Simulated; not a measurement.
**Strength of the C–C bond: C2H5I → CH3 + CH2I**

Species: C2H5I (iodoethane) `CCI`, singlet; CH3 (methyl radical) `[CH3]`, doublet; CH2I `[CH2]I`, doublet. 

Shapes, held fixed at every level: PBE0-D4/def2-TZVP. Programs: an electronic-structure code. The zero-point and thermal change to 298 K, harmonic and unscaled (PBE0-D4/def2-TZVP), is -27.8 kJ/mol.

(1) Estimate ΔH(298 K) of this reaction.

## Answers

(1) The highest level, CCSD(T)/def2-TZVPP, gives ΔH(298 K) = +367.9 kJ/mol; the levels span +367.4 to +438.1. The column of differences is taken from that level and isn't an error. No measured value is set beside it here. Open shells run unrestricted unless RO is named. For atoms past krypton def2 sets carry core potentials with scalar relativity. Correlated rows may include outer-core shells of I, which these sets cover unevenly. Core time is wall time times threads, on shared x86 and Arm servers, and rough.

| level | kind | ΔH(298 K) (kJ/mol) | less CCSD(T)/def2-TZVPP | core time (sum over the molecules) |
| --- | --- | --- | --- | --- |
| SPW92/def2-TZVPP | LDA | +438.1 | +70.2 | 4.7 s |
| PBE-D4/def2-TZVPP | GGA | +370.6 | +2.7 | 8.8 s |
| PBE0-D4/def2-TZVPP | global hybrid | +367.4 | -0.5 | 9 s |
| wB97X-V/def2-TZVPP | range-separated hybrid | +377.4 | +9.5 | 25 s |
| MP2/def2-SVP | perturbation theory | +392.9 | +25.0 | – |
| MP2/def2-TZVPP | perturbation theory | +393.0 | +25.1 | – |
| CCSD(T)/def2-SVP | coupled cluster or CI | +373.1 | +5.2 | 12 s |
| CCSD(T)/def2-TZVPP | coupled cluster or CI | +367.9 | 0.0 | 3.4 min |

Time and hardware: 21 timed runs behind this (inputs of 4 to 8 atoms) needed 0.25 to 51 s of wall time each (median 1.4 s), on 2 to 4 threads of Arm Neoverse V2 (where recorded). For example: PBE0-D4/def2-TZVPP single point (3 runs), 0.35 to 1.5 s each; PBE0-D4/def2-TZVP vibrational analysis (3 runs), 3.1 to 51 s each. This isn't a like-for-like benchmark. Some hosts were shared with other jobs. The program was a development build.
